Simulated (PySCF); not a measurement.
Several molecules and their computed UV-vis stick spectra, shuffled. The calculation used TDDFT PBE0/def2-SVPD, vertical, gas phase, core orbitals frozen in the response (PySCF 2.14.0, density-fitted response routines). Geometries: GFN2-xTB; one conformer of each isolated species. Triplets are in the Tamm–Dancoff approximation.

A. `C=C(C)/C([SiH3])=C/[SiH3]`
B. `[SiH3]/C=C(/[SiH3])C1CC1`
C. `F[SiH2][SiH2]OC`
D. `CS/C=C\OC(F)(F)F`
E. `C=C[SiH2][Si@H](Cl)CF`

Lowest singlet levels (six at most, fewer where fewer were computed) with oscillator strengths:

1. 5.80 eV (f 0.066); 6.17 eV (f 0.046); 6.44 eV (f 0.046); 6.47 eV (f 0.089); 6.75 eV (f 0.092); 6.84 eV (f 0.014); T1 4.21 eV
2. 5.03 eV (f 0.139); 5.67 eV (f 0.006); 6.09 eV (f 0.180); 6.34 eV (f 0.020); 6.67 eV (f 0.156); 6.81 eV (f 0.005); T1 3.50 eV
3. 5.78 eV (f 0.262); 5.89 eV (f 0.134); 6.58 eV (f 0.003); 6.74 eV (f 0.002); 6.89 eV (f 0.000); 6.96 eV (f 0.001); T1 3.75 eV
4. 5.35 eV (f 0.001); 5.63 eV (f 0.330); 5.70 eV (f 0.001); 6.25 eV (f 0.007); 6.72 eV (f 0.025); 6.92 eV (f 0.004); T1 3.69 eV
5. 6.02 eV (f 0.001); 6.04 eV (f 0.037); 7.03 eV (f 0.006); 7.16 eV (f 0.007); 7.41 eV (f 0.025); 7.47 eV (f 0.042); T1 5.30 eV

**Question.** Which spectrum belongs to which structure?

**Answer.** 1 = E, 2 = A, 3 = B, 4 = D, 5 = C.
- A: S1 at 5.03 eV, HOMO→LUMO (91%); Löwdin shares by element: HOMO carbon 79% or more (atoms not listed hold the other 21%); LUMO carbon 60% or more, silicon 11% or more (atoms not listed hold the other 29%); HOMO -7.07 and LUMO -1.15 eV.
- B: S1 at 5.78 eV, HOMO→LUMO (69%), HOMO-1→LUMO (28%); Löwdin shares by element: HOMO carbon 74% or more (atoms not listed hold the other 26%); LUMO carbon 57% or more, silicon 20% (atoms not listed hold the other 24%); HOMO -7.17 and LUMO -0.79 eV.
- C: S1 at 6.02 eV, HOMO→LUMO (98%); Löwdin shares by element: HOMO oxygen 48%, silicon 14% or more, carbon 10%, hydrogen 8% or more (atoms not listed hold the other 19%); LUMO silicon 58%, hydrogen 14% or more (atoms not listed hold the other 28%); HOMO -8.38 and LUMO -1.04 eV; point group Cs.
- D: S1 at 5.35 eV, HOMO→LUMO+1 (82%), HOMO→LUMO+2 (11%); Löwdin shares by element: HOMO sulfur 46%, carbon 35% or more, oxygen 7%; LUMO carbon 62% or more, sulfur 13%, oxygen 7% (atoms not listed hold the other 17%); HOMO -6.44 and LUMO -0.23 eV.
- E: S1 at 5.80 eV, HOMO→LUMO (76%), HOMO→LUMO+1 (11%); Löwdin shares by element: HOMO carbon 40% or more, silicon 28% (atoms not listed hold the other 33%); LUMO silicon 35%, carbon 34% or more (atoms not listed hold the other 31%); HOMO -7.77 and LUMO -0.89 eV.
B and E have S1 within 0.03 eV of each other; their strongest listed levels stand at 5.78 eV (f 0.262) and 6.75 eV (f 0.092).

Cost: 5 timed runs behind this (TDDFT PBE0/def2-SVPD; inputs of 12 to 19 atoms) needed 15 s to 1.7 min of wall time each (median 78 s), on one thread of various Arm Neoverse and Intel Xeon processors. The hosts were shared with other jobs, which can slow a run.
